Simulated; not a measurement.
A set of 12 reactions (ligand exchange), with CCSD(T)/CBS values in kJ/mol:

| reaction | ΔE |
| --- | --- |
| `CB[SiH2]C` + `O[SiH3]` → `C[SiH2]BO[SiH3]` + CH₄ | -135.3 |
| `C[CH2][AlH][Br]` + H–F → `[F][AlH][Br]` + `CC` | -192.4 |
| `C[O][Sn][CH3]` + HBr → `C[O][Sn][Br]` + CH₄ | -197.7 |
| `C#C[SiH2]S[SiH3]` + `CCBO` → `CCBO[SiH3]` + `C#C[SiH2]S` | -18.7 |
| `[SiH3]CCBr` + `N=[CH][SnH3]` → `[SiH3]/N=[CH]\[SnH3]` + `CCBr` | -42.4 |
| `O[SiH2]C[Si](O)(Cl)Cl` + HCl → `O[Si](Cl)(Cl)Cl` + `C[SiH2]O` | -59.6 |
| `FCN[SiH2]Cl` + `[OH][SnH3]` → `Cl[SiH2][O][SnH3]` + `NCF` | -79.3 |
| `C[CH](C)[Sn][Cl]` + H–F → `C[CH](C)[Sn][F]` + HCl | 39.3 |
| `[OH][GeH2][I]` + NH₃ → `[NH2][GeH2][OH]` + HI | 81.6 |
| `N[SiH2]C(O)(F)F` + `OCO` → `N[SiH2]OCO` + `OC(F)F` | -124.9 |
| `[F][GeH2][O]C(F)(F)F` + H₂S → `[F][GeH2][SH]` + `OC(F)(F)F` | -10.9 |
| `[GeH3][TeH]` + `OC(F)(F)F` → `FC(F)(F)[O][GeH3]` + H₂Te | 32.8 |

Computed with an electronic-structure code on PBE0-D4/def2-TZVP structures; ΔE is electronic, products minus reactants. CCSD(T)/CBS adds triple-zeta CCSD(T) − MP2 to the extrapolated MP2 energy (def2 sets, frozen cores). This one scheme is used for every species. DFT in def2-TZVPP. B3LYP here is the variant with VWN-RPA as its local correlation; programs differ in this. Elements past krypton have def2 core potentials. For Br, Ge, I, Sn, Te outer-core shells are correlated without core-valence functions, which leaves a few kJ/mol of doubt a bond. Scalar relativity is left out up to krypton. One conformer a species, not always the lowest.

Q: Give the mean, mean absolute and largest difference (level minus CCSD(T)/CBS, kJ/mol) for: PBE-D4, r2SCAN-D4, B3LYP-D4, ωB97X-V, ωB97M-V, B2PLYP, r2SCAN, PBE0, B3LYP, HF/def2-TZVPP, SCS-MP2/def2-TZVPP, CCSD(T)/def2-TZVPP, HF/def2-QZVPP, MP2/def2-QZVPP. (An estimate is asked.)

A: Computed: 
```csv
level,mean,mean absolute,largest
PBE-D4,4.1,6.9,15.3
r2SCAN-D4,-1.5,3.7,-7.5
B3LYP-D4,-2.4,3.6,-7.0
ωB97X-V,-1.3,3.1,-10.5
ωB97M-V,-0.3,1.8,-6.4
B2PLYP,-4.4,4.7,-11.3
r2SCAN,-2.0,4.1,-8.7
PBE0,1.8,5.5,-11.5
B3LYP,-5.3,6.2,-14.0
HF/def2-TZVPP,-10.8,12.0,-26.3
SCS-MP2/def2-TZVPP,-3.0,4.4,-8.5
CCSD(T)/def2-TZVPP,-0.4,3.9,10.6
HF/def2-QZVPP,-11.6,13.1,-28.0
MP2/def2-QZVPP,-0.2,2.7,-6.5
```

The largest T1 diagnostic in the set is 0.017, for `C[O][Sn][CH3]` (customary mark 0.02).

CCSD(T)/CBS is a level of theory with its own doubt, and the functionals carry their triple-zeta basis error, so these figures describe this set and don't rank the functionals.

Wall-clock times of runs on species here (2 to 14 atoms): PBE-D4/def2-TZVPP single point (44 runs), 0.2 to 6.5 s each on 2 to 8 threads, plus one NVIDIA H100 GPU for one of the runs; B97M-V/def2-TZVPP single point (34 runs), 0.45 to 19 s each on 2 to 8 threads; wB97M-V/def2-TZVPP single point (44 runs), 0.55 to 25 s each on 2 to 8 threads, plus one NVIDIA H100 GPU for one of the runs; PBE0-D4/def2-TZVP vibrational analysis (34 runs), 1.2 s to 4 min each on 2 to 8 threads, plus one NVIDIA H100 GPU for one of the runs. They ran on various AMD EPYC and Arm Neoverse processors (where recorded). Some hosts and some GPUs were shared, so the times are rough. The program was a development build.
